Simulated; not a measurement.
# One molecule, several partners

CH₂O (SMILES C=O) beside different partners, each pair relaxed from a docking trial to one local arrangement, named by its closest contact against the van der Waals radii; a more strongly bound one may exist. Pairs that react, share a proton or have a doubtful reference are left out. Counterpoise interaction energies from the frozen fragments; negative means bound. Gas-phase electronic energies, without zero-point energy, by CCSD(T) at an estimated basis limit (MP2 extrapolated from triple and quadruple zeta, plus CCSD(T) − MP2 in triple zeta); the program, def2-TZVPPD and QZVPPD, frozen cores, on PBE0-D4/def2-TZVP structures. Extrapolation: Hartree–Fock as exp(−7.88 √X), correlation as X^−2.97.

```
                      partner  closest contact, atom of CH₂O first (Å)  interaction energy (kcal/mol)
                          H₂S                               O···H 2.21                              ?
                          HCl                               O···H 1.81                          -5.54
                           HF                               O···H 1.69                          -8.44
                          CH₄                               C···C 3.47                          -0.80
C₄H₁₂N⁺ (SMILES C[N+](C)(C)C)                               O···H 2.34                         -11.33
                          NH₃                               O···H 2.29                          -3.75
```

(1) What is the interaction energy with H₂S? (Judge from chemistry; the value comes from the calculation.)

(2) Which of these pairs would not bind at these structures without electron correlation? (Judge from chemistry; the calculation decides.)

No T1 diagnostic of these runs exceeds 0.016.

For scale, one of the runs: CCSD(T)/def2-TZVPPD, 500 basis functions (an equivalent command: `dft run in.yaml --threads 4 --backend cuda`). Time: 33 s of wall clock on 4 CPU threads and a share of one NVIDIA H100; the host was shared. Peak host memory: 1.1 GiB.

Results:

(1) By the calculation: -2.97 kcal/mol. It counts from the two fragments frozen as in the pair.

(2) By the calculation: CH₄: the Hartree–Fock interaction is repulsive at this distance, so correlation does the binding there; at its own, longer distance Hartree–Fock may still bind a polar pair.
